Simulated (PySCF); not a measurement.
CH3BO, charge +1, doublet, geometry from GFN2-xTB (a state made from the parent by changing its charge; the spin is typed, not shown lowest), with bond 5-6 at 3.0 times its length; PySCF with HF/pcseg-1.

Input for PySCF:
```python
from pyscf import gto, scf

mol = gto.Mole()
mol.atom = '''
    B    -1.21961572   -0.11677720   -0.41183083
    H    -1.80459620   -0.74642387    0.41794862
    H    -1.50198454    0.91246040   -0.94860716
    H    -1.63352169   -0.78347058   -1.31279656
    O     3.30895918    0.41346757    1.23465466
    C     0.19537852    0.00871234    0.05384089
'''
mol.basis = 'pcseg-1'
mol.charge = 1
mol.spin = 1
mol.verbose = 4
mol.build()

mf = scf.UHF(mol)
mf.kernel()
mo_i, mo_e, stable_i, stable_e = mf.stability(internal=True, external=True, return_status=True, nroots=6, tol=1e-6)
print('internally stable:', stable_i, ' externally stable:', stable_e)
if not stable_i:
    umf = mf.copy()
    umf.scf_summary = {}
    umf.kernel(umf.make_rdm1(mo_i, mf.mo_occ))
mf.analyze()
```

What the program printed (banner, timings and long lists left out):

```
PySCF version 2.14.0

[INPUT] verbose = 4
[INPUT] num. atoms = 6
[INPUT] num. electrons = 21
[INPUT] charge = 1
[INPUT] spin (= nelec alpha-beta = 2S) = 1
[INPUT] symmetry False subgroup None
[INPUT] Mole.unit = angstrom
[INPUT] Symbol           X                Y                Z      unit          X                Y                Z       unit  Magmom
[...]
nuclear repulsion = 36.6361782546343
number of shells = 15
number of NR pGTOs = 96
number of NR cGTOs = 57
basis = pcseg-1
ecp = {}

******** <class 'pyscf.scf.uhf.UHF'> ********
method = UHF
initial guess = minao
damping factor = 0
level_shift factor = 0
DIIS = <class 'pyscf.scf.diis.CDIIS'>
diis_start_cycle = 1
diis_space = 8
diis_damp = 0
SCF conv_tol = 1e-09
SCF conv_tol_grad = None
SCF max_cycles = 50
direct_scf = True
direct_scf_tol = 1e-13
number electrons alpha = 11  beta = 10
Set gradient conv threshold to 3.16228e-05
init E= -138.207737471296

cycle= 1 E= -136.381324852465  delta_E= 1.83  |g|=    1  |ddm|=  1.4

cycle= 2 E= -125.641695044393  delta_E= 10.7  |g|=  2.4  |ddm|= 2.88
cycle= 3 E= -132.221555593793  delta_E= -6.58  |g|=  1.8  |ddm|= 1.53
cycle= 4 E= -137.888842008726  delta_E= -5.67  |g|= 0.536  |ddm|= 2.06
cycle= 5 E= -138.216315776156  delta_E= -0.327  |g|= 0.219  |ddm|= 0.501
cycle= 6 E= -138.294720224757  delta_E= -0.0784  |g|= 0.0934  |ddm|= 0.347
cycle= 7 E= -138.303830791711  delta_E= -0.00911  |g|= 0.0804  |ddm|= 0.0996
cycle= 8 E= -138.314909050622  delta_E= -0.0111  |g|= 0.0748  |ddm|= 0.107
cycle= 9 E= -138.307803040359  delta_E= 0.00711  |g|= 0.0749  |ddm|= 0.0672
cycle= 10 E= -138.2969462645  delta_E= 0.0109  |g|= 0.0494  |ddm|= 0.182
cycle= 11 E= -138.297757434959  delta_E= -0.000811  |g|= 0.0244  |ddm|= 0.0894
cycle= 12 E= -138.298822488677  delta_E= -0.00107  |g|= 0.0235  |ddm|= 0.0566
cycle= 13 E= -138.299368246077  delta_E= -0.000546  |g|= 0.0236  |ddm|= 0.0142
cycle= 14 E= -138.298519682263  delta_E= 0.000849  |g|= 0.0227  |ddm|= 0.0214
cycle= 15 E= -138.29226813995  delta_E= 0.00625  |g|= 0.0125  |ddm|= 0.244
cycle= 16 E= -138.292008342313  delta_E= 0.00026  |g|= 0.00584  |ddm|= 0.0423
cycle= 17 E= -138.291927521625  delta_E= 8.08e-05  |g|= 0.00296  |ddm|= 0.0411
cycle= 18 E= -138.291965634373  delta_E= -3.81e-05  |g|= 0.002  |ddm|= 0.0138
cycle= 19 E= -138.291992016663  delta_E= -2.64e-05  |g|= 0.00137  |ddm|= 0.0139
cycle= 20 E= -138.292004532723  delta_E= -1.25e-05  |g|= 0.000873  |ddm|= 0.0067
[...]
converged SCF energy = -138.292010678683  <S^2> = 0.80171294  2S+1 = 2.0510611
<class 'pyscf.scf.uhf.UHF'> wavefunction has an internal instability
<class 'pyscf.scf.uhf.UHF'> wavefunction has an real -> complex instability
<class 'pyscf.scf.uhf.UHF'> wavefunction has an UHF/UKS -> GHF/GKS instability
internally stable: False  externally stable: False
converged SCF energy = -138.380337255222  <S^2> = 1.8056867  2S+1 = 2.8675332
Total Energy =                        -138.292010678683198
[...]
spin_pop of  1 H 1s        0.11206
spin_pop of  1 H 2s        0.00142
spin_pop of  1 H 2px       0.00012
spin_pop of  1 H 2py       0.00058
spin_pop of  1 H 2pz      -0.00022
spin_pop of  2 H 1s        0.11206
spin_pop of  2 H 2s        0.00142
spin_pop of  2 H 2px       0.00001
spin_pop of  2 H 2py      -0.00009
spin_pop of  2 H 2pz       0.00056
spin_pop of  3 H 1s        0.29820
spin_pop of  3 H 2s        0.00481
spin_pop of  3 H 2px       0.00068
spin_pop of  3 H 2py       0.00016
spin_pop of  3 H 2pz       0.00053
spin_pop of  4 O 1s       -0.00000
spin_pop of  4 O 2s       -0.00000
spin_pop of  4 O 3s        0.00000
spin_pop of  4 O 2px      -0.00011
spin_pop of  4 O 2py       0.00003
spin_pop of  4 O 2pz       0.00008
spin_pop of  4 O 3px       0.00000
spin_pop of  4 O 3py      -0.00000
spin_pop of  4 O 3pz      -0.00000
spin_pop of  4 O 3dxy     -0.00000
spin_pop of  4 O 3dyz     -0.00000
spin_pop of  4 O 3dz^2     0.00000
spin_pop of  4 O 3dxz     -0.00000
spin_pop of  4 O 3dx2-y2    0.00000
spin_pop of  5 C 1s        0.00000
spin_pop of  5 C 2s        0.00074
spin_pop of  5 C 3s        0.00005
spin_pop of  5 C 2px       0.06684
spin_pop of  5 C 2py      -0.00953
spin_pop of  5 C 2pz      -0.03219
spin_pop of  5 C 3px      -0.00007
spin_pop of  5 C 3py       0.00029
spin_pop of  5 C 3pz       0.00032
spin_pop of  5 C 3dxy      0.00010
spin_pop of  5 C 3dyz      0.00012
spin_pop of  5 C 3dz^2    -0.00015
spin_pop of  5 C 3dxz      0.00041
spin_pop of  5 C 3dx2-y2   -0.00030
 ** Mulliken Spin Density (per atom)  **
spin density of  0 B =      0.44109
spin density of  1 H =      0.11396
spin density of  2 H =      0.11396
spin density of  3 H =      0.30437
spin density of  4 O =     -0.00001
spin density of  5 C =      0.02662
 ** Mulliken pop alpha/beta on meta-lowdin orthogonal AOs **
 ** Mulliken pop       alpha | beta **
In total            11.00000 | 10.00000
 ** Mulliken atomic charges   ( Nelec_alpha | Nelec_beta ) **
charge of  0B =     -0.24522  (     2.84315      2.40206 )
charge of  1H =      0.18657  (     0.46369      0.34973 )
charge of  2H =      0.18657  (     0.46369      0.34973 )
charge of  3H =      0.29111  (     0.50663      0.20226 )
charge of  4O =     -0.00072  (     4.00036      4.00036 )
charge of  5C =      0.58168  (     2.72247      2.69585 )

WARN: System has nonzero charge 1; the dipole moment is origin-dependent.
Location of origin: [0. 0. 0.]

Dipole moment(X, Y, Z, Debye): -4.26999, -0.87109, -2.00298
```
